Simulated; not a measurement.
C3H6FIn, SMILES `[CH3][InH]/[CH]=C\F`, relaxed with RKS PBE0-D4/def2-TZVP in the Gaussian-basis code of the program from a GFN2-xTB geometry. The force threshold is 0.005 eV/Å; the program also tests the step.

The species carries charge 0 and has multiplicity 1. In takes the def2 core potential.

Start:

```xyz
11

C     0.236   -2.057    0.790
In   -0.824   -0.476   -0.348
C     0.267    1.268   -1.204
C     0.338    2.145   -0.227
F    -0.234    1.808    0.990
H     1.226   -1.676    1.037
H     0.335   -2.963    0.195
H    -0.304   -2.288    1.707
H    -2.545   -0.420   -0.619
H     0.721    1.529   -2.150
H     0.783    3.131   -0.172
```

By how much does the energy fall, and how many steps does the optimiser take? (Best estimate.)

The calculation gave: 16.15 kJ/mol, in 33 steps, 4 of them rejected.

Which bonds change most? (Best estimate.)

Computed: In2–C3 from 2.228 to 2.143 Å; C1–In2 from 2.218 to 2.145 Å; C4–F5 from 1.387 to 1.346 Å; In2–H9 from 1.744 to 1.731 Å.

Give the relaxed structure. (An estimate is asked.)

Computed: 
```xyz
11

C     0.073   -1.844    0.933
In   -0.812   -0.645   -0.611
C    -0.233    1.397   -0.906
C     0.675    2.025   -0.182
F     1.334    1.431    0.830
H     0.826   -1.275    1.477
H     0.535   -2.732    0.497
H    -0.698   -2.181    1.630
H    -2.025   -1.236   -1.694
H    -0.681    2.004   -1.687
H     1.005    3.055   -0.288
```

Wall-clock times of runs on this molecule (11 atoms): PBE0-D4/def2-TZVP relaxation, 2.5 min; PBE0-D4/def2-TZVP vibrational analysis, 3.4 min. They ran on 4 threads of Arm Neoverse V1. The hosts were shared, and the program was a development build.
